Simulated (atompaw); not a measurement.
**Building the PAW (atompaw) potential for Li (PBE, scalar-relativistic).**

lithium (Li), PAW, made with atompaw 4.2.0.5 (PBE, scalar-relativistic). Core none, reference 1s2 2s0.5 2p0.5. Waves: 1s (bound): rc 0.55 bohr; 2s (bound): rc 3.00 bohr; 2p (bound): rc 3.00 bohr; 2p channel at 0.4 Ry: rc 3.00 bohr. Local part: bessel scheme, radius 2.85 bohr. Core correction: none. Augmentation charge: besselshape compensation charge, radius 2.70 bohr; PAW radius 3.00 bohr; waves and projectors: custom rrkj vanderbiltortho.

(1) Estimate the cutoffs (Ry, on a coarse ladder) from which the occupation-weighted sum of valence levels, in a spherical-Bessel basis at the reference potential, stays within 10 and 1 mRy of its value at 400 Ry.

(2) Does the potential have ghost states?

(3) Is the overlap operator S = 1 + Σ q|β⟩⟨β| positive definite (Bessel basis up to 400 Ry)?

(4) Which valence shell sets the plane-wave cutoff?

Results:

(1) 140 Ry and 180 Ry.

(2) No extra level below or beside the all-electron valence levels (s, p, d, f tested).

(3) Yes: its lowest eigenvalue is 0.62 (s channel).

(4) 1s: its level needs 180 Ry to come within 1 mRy, against 6 Ry for 2s.

The atompaw run behind this needed 0.4 s of wall time on one thread (processor not recorded).
